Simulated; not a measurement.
The numbers below are computed, except where a source is named.
No III, configuration [Rn] 5f14 (the NIST ground configuration).

Level of theory: Dirac Kohn-Sham, BLYP, spin-unpolarised, spherical densities, finite nucleus; Fermi nuclear charge, rms radius 5.9 fm (estimated from 0.836 A^(1/3) + 0.57 fm) (a radial shooting solver on a logarithmic mesh with Libxc functionals).

Energy parts (hartree):
total: -36760.4698
kinetic: 48013.0631
electron-nucleus: -97648.9856
Hartree: 13459.9016
exchange-correlation: -584.4489

Orbitals (lengths in bohr, moments of r in powers of bohr):
orbital  occ.  eigenvalue (hartree)      <r^2>
1s1/2       2             -5493.795  0.0001930
2s1/2       2             -1069.142   0.002789
2p1/2       2             -1036.628   0.001866
2p3/2       4             -798.2169   0.003019
3s1/2       2             -278.6906    0.01816
3p1/2       2             -263.3616    0.01609
3p3/2       4             -206.9679    0.02209
3d3/2       4             -182.8589    0.01635
3d5/2       6             -172.1975    0.01792
4s1/2       2             -75.32912    0.08252
4p1/2       2             -68.11051    0.08109
4p3/2       4             -52.66640     0.1064
4d3/2       4             -41.29266     0.1031
4d5/2       6             -38.58407     0.1107
4f5/2       6             -23.59337    0.09902
4f7/2       8             -22.83206     0.1025
5s1/2       2             -17.79271     0.3339
5p1/2       2             -14.76268     0.3539
5p3/2       4             -10.69141     0.4656
5d3/2       4              -6.26305     0.5580
5d5/2       6              -5.66612     0.6039
6s1/2       2              -2.87628      1.637
6p1/2       2              -1.97057      2.045
6p3/2       4              -1.36134      3.036
5f5/2       6              -0.80359      1.315
5f7/2       8              -0.71751      1.438
7s1/2       0              -0.60193      11.08
6d3/2       0              -0.49787      7.729
6d5/2       0              -0.46860      8.638
7p1/2       0              -0.43679      15.66
7p3/2       0              -0.36688      20.94

The highest occupied level is 5f7/2 at -19.524 eV. For comparison, the ionisation energy in NIST's Atomic Spectra Database is 25.8 eV (semi-empirical). In exact Kohn-Sham theory the highest level is minus the ionisation energy, but local and semilocal functionals leave it too shallow, through self-interaction and a potential that decays too fast; potentials with the right tail come closer. The electron density at the nucleus is 1.45e+07 e/bohr^3.

Time and hardware: the run behind this took 0.25 s of wall time on one thread (processor not recorded).
